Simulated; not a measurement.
Am V, 91 electrons, occupied as [Rn] 5f5. Method: scalar-relativistic Kohn-Sham, LDA (Slater exchange, Perdew-Wang correlation), spin-unpolarised, spherical densities, point nucleus; computed with a radial shooting solver on a logarithmic mesh with Libxc functionals.

Local quantities along the radius. ELF = 1/(1 + alpha^2) is the electron localisation function; alpha = (tau - tau_W)/tau_unif compares the Pauli kinetic energy density with that of the uniform gas. tau is taken from the large components.

r (bohr)	ELF	alpha
0.001467	0.999	0.02531
0.001694	0.999	0.02805
0.001956	0.999	0.03146
0.002259	0.999	0.03576
0.002609	0.998	0.04129
0.003038	0.998	0.04898
0.003508	0.997	0.05876
0.004052	0.995	0.07205
0.004679	0.992	0.09055
0.005447	0.986	0.1187
0.006291	0.976	0.1579
0.007265	0.955	0.2163
0.008391	0.915	0.3046
0.00969	0.839	0.4380
0.01128	0.706	0.6459
0.01303	0.547	0.9100
0.01505	0.412	1.195
0.01738	0.342	1.388
0.02023	0.349	1.365
0.02336	0.430	1.152
0.02698	0.555	0.8950
0.03116	0.671	0.6999
0.03599	0.736	0.5985
0.04189	0.737	0.5968
0.04838	0.665	0.7103
0.05588	0.522	0.9571
0.06453	0.386	1.262
0.07512	0.357	1.343
0.08676	0.458	1.088
0.1002	0.611	0.7985
0.1157	0.698	0.6570
0.1336	0.674	0.6948
0.1556	0.507	0.9855
0.1797	0.333	1.414
0.2075	0.342	1.388
0.2396	0.526	0.9500
0.279	0.688	0.6730
0.3222	0.709	0.6413
0.3721	0.600	0.8166
0.4297	0.397	1.232
0.4963	0.308	1.500
0.5777	0.448	1.109
0.6672	0.615	0.7908
0.7706	0.623	0.7779
0.8899	0.515	0.9711
1.036	0.406	1.209
1.196	0.412	1.194
1.382	0.508	0.9849
1.596	0.592	0.8296
1.843	0.594	0.8268
2.146	0.484	1.033
2.478	0.288	1.573
2.862	0.105	2.924
3.305	0.022	6.707
3.847	0.002	20.66
4.443	0.000	77.69
5.131	0.000	381.4

On this mesh the ELF has minima near r = 0.017, 0.075, 0.18, 0.50, 1.0 bohr, which separate the shells, and maxima near 0.042 (0.74), 0.12 (0.70), 0.32 (0.71), 0.77 (0.62), 1.8 (0.59).

Self-consistent cycle (total energy in hartree, residual of the potential): 1: -30337.73529, 3e+01; 2: -30366.83314, 1e+01; 3: -30373.00436, 1e+00; 4: -30372.44170, 1e+00; 5: -30372.57330, 2e-01; 6: -30372.58408, 5e-02; 7: -30372.58513, 3e-03; 8: -30372.58514, 2e-03; 9: -30372.58517, 1e-04; 10: -30372.58517, 6e-05; 11: -30372.58517, 6e-06; 12: -30372.58517, 7e-07; 13: -30372.58517, 2e-08.

The calculation behind this took 0.23 s of wall time on one thread of Arm Neoverse N1. The host was shared with other jobs, which can slow a run.
